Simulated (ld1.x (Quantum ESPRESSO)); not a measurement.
## Scattering properties, TM potential for astatine (At)

* Element: astatine
* Generator: ld1.x (Quantum ESPRESSO) 7.5
* Type: norm-conserving Troullier–Martins (Kleinman–Bylander form)
* Functional: PBE
* Relativity: scalar-relativistic
* Frozen core: [Xe] 4f14
* Valence charge: 17
* Reference configuration: 5d10 6s1.5 6p5.5
* Partial waves: 6p (bound): rc 2.00 bohr; 5d (bound): rc 1.60 bohr; 6s (bound): rc 1.45 bohr
* Local potential: the s channel
* Core correction: none

The phase is arctan(r·u′/u) with u = r·R(r), unwrapped; energies in Ry, scanned from -5 to 5 Ry. A pole is an energy at which the radial function vanishes at the test radius. The pseudo phase is shifted by a multiple of π to meet the all-electron one at the reference energy, and phase errors are pseudo minus all-electron; the curves can meet again beyond the range given. Levels narrower than the energy grid can be missing from the lists of poles.

```
channel  radius (bohr)  reference energy (Ry)  poles, all-electron  poles, pseudo  unbroken range about the reference energy with phases within 0.05 rad  phase error 1 Ry above the reference energy (rad)
      s           2.20                  -1.46                 0.67     0.49, 4.66                                                              below 1.5                                             -0.006
      p           2.20                  -0.51                 3.15           2.86                                                              below 4.8                                             -0.007
      d           2.20                  -2.97                -2.75          -2.75                                                              below 0.6                                             +0.004
```

Phases in the p channel:

| E (Ry) | all-electron | pseudo |
| --- | --- | --- |
| -5.00 | 1.332 | 1.327 |
| -4.48 | 1.313 | 1.308 |
| -3.96 | 1.288 | 1.283 |
| -3.44 | 1.256 | 1.250 |
| -2.92 | 1.211 | 1.206 |
| -2.40 | 1.145 | 1.140 |
| -1.88 | 1.040 | 1.035 |
| -1.36 | 0.843 | 0.839 |
| -0.84 | 0.418 | 0.416 |
| -0.32 | -0.362 | -0.362 |
| 0.20 | -0.956 | -0.962 |
| 0.72 | -1.229 | -1.237 |
| 1.24 | -1.367 | -1.377 |
| 1.76 | -1.449 | -1.462 |
| 2.28 | -1.505 | -1.521 |
| 2.80 | -1.547 | -1.566 |
| 3.32 | -1.581 | -1.604 |
| 3.84 | -1.611 | -1.640 |
| 4.36 | -1.638 | -1.676 |
| 4.88 | -1.665 | -1.716 |

Timing: the calculation behind this took 2.5 s on one thread (processor not recorded).
